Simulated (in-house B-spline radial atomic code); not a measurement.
RPA and G0W0 on LDA VWN5: Bk4+

Configuration [Rn] 5f7, highest spin, mean-field start LDA VWN5. Computed with an all-electron radial atomic-structure program (B-spline basis): all electrons, scalar-relativistic (spin-free one-electron X2C), finite nucleus, each spin shell either full or empty, empty states to l = 9 with an (l + 1/2)⁻⁴ tail; G0W0 by contour deformation at full frequency.

Without the two-electron picture change, the correlation of inner shells comes somewhat too large for so heavy an element.

Command:
```bash
python run_gw.py task.json out
```
Settings (radii: box in bohr, nucleus in fm):
```
Z                        97
electrons                93
configuration            [Rn] 5f7
hamiltonian              x2c
method                   lda,vwn
lmax                     9
rms_radius               5.81532
spin_polarised           True
box_radius               11.96
intervals                67
```

Cost of the run: 17 s on 1 thread of Arm Neoverse N1, on a shared host.

Energies (hartree):

```json
{"term": "mean-field total", "value": "-32067.67646"}
{"term": "Hartree-Fock functional on these orbitals", "value": "-32076.40917"}
{"term": "direct second order", "value": "-9.9958"}
{"term": "second-order exchange", "value": "2.4661"}
{"term": "SOSEX correction", "value": "2.317"}
```

(1) What is the RPA correlation energy, and what remains with SOSEX?

Quasi-particle levels (eV):

```csv
level,occupied,mean field,Σx - vxc,Σc,QP weight,G0W0
5f up,yes,-49.26,-9.00,?,?,?
6p down,yes,-63.33,-5.49,-1.17,0.935,-70.00
5f down,no,-45.15,14.67,-6.89,0.914,-37.36
```

G0W0 = mean field + (Σx - vxc) + Σc, with Σc (partial-wave tail included) taken at the quasi-particle energy. Only the outer levels were computed. Levels of low weight are left out.

(2) Where does G0W0 put 5f up?

Answers

(1) RPA gives -8.7812 hartree (-2.57 eV per electron); RPA + SOSEX gives -6.4642, and the second-order doubles -7.5297 hartree (no singles). SOSEX takes back 26 % of the RPA value.

(2) At -57.39 eV, with Σc = 0.87 eV and a quasi-particle weight of 0.916. The tabulated removal energy is 56 ± 1.9 eV (NIST, tabulated theory); the calculation leaves out spin-orbit coupling, Breit and QED terms, and what these don't explain is the method's own error.
